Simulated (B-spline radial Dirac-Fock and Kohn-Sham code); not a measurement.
## Core and valence levels of Lr⁵⁷⁺

System: the Lr⁵⁷⁺ ion, 1s2 2s2 2p6 3s2 3p6 3d10 4s2 4p6 4d10; nuclear rms radius 5.9465 fm (A = 266).

Level of theory: relaxed Dirac-Fock hole states (ΔSCF) with Breit and QED corrections and a finite nucleus; a radial atomic solver. Correlation and solid-state effects are left out. Energies are counted from the vacuum level.

All terms are in eV, carry their sign (relaxation lowers the binding energy) and add up to the binding energy; ⟨r⟩ is the mean radius of the orbital in the initial state.

```
subshell  −ε (Koopmans)  relaxation    Gaunt  retardation  self-energy  vacuum polarisation  binding energy  ⟨r⟩ (bohr)
      1s       157222.9      -81.64  -798.13        78.02      -550.73               164.85        156035.3       0.011
      2s        33367.0      -35.20  -106.28         8.92       -98.08                28.99         33165.3       0.047
   2p1/2        32388.5      -41.92  -175.51        15.04       -15.13                 5.24         32176.2       0.037
   2p3/2        25552.3      -33.26  -104.50        26.46        -9.20                -0.77         25431.1       0.049
      3s        10997.9      -10.83   -23.80         2.17       -23.42                 7.04         10949.1       0.122
   3p1/2        10553.7      -12.27   -37.65         2.58        -4.32                 1.43         10503.5       0.114
   3p3/2         8888.6       -9.38   -22.41         5.83        -2.71                -0.24          8859.7       0.134
   3d3/2         8218.6      -12.08   -16.57         1.57         1.22                -0.27          8192.4       0.115
   3d5/2         7907.8      -11.08   -12.02         1.74         0.48                -0.25          7886.7       0.121
      4s         4905.4       -1.97    -7.69         0.82        -7.44                 2.25          4891.4       0.251
   4p1/2         4698.5       -2.17   -11.75         0.90        -1.34                 0.47          4684.6       0.247
   4p3/2         4162.9       -1.61    -6.90         1.96        -0.89                -0.08          4155.4       0.277
   4d3/2         3845.5       -1.88    -4.99         0.61         0.35                -0.09          3839.5       0.266
   4d5/2         3745.4       -1.67    -3.60         0.69         0.12                -0.08          3740.9       0.274
```

For the deepest level, K (1s), the Breit terms make up -0.462 % of the binding energy, QED -0.247 % and orbital relaxation -0.052 %.

Going to the tabulated ground configuration of the next ion removes an electron from N5 (4d5/2), computed at 3740.9 eV. NIST lists 3741 ± 6 eV as the ionisation energy of this species (theoretical), +0.10 eV from the computed value, within the stated uncertainty.
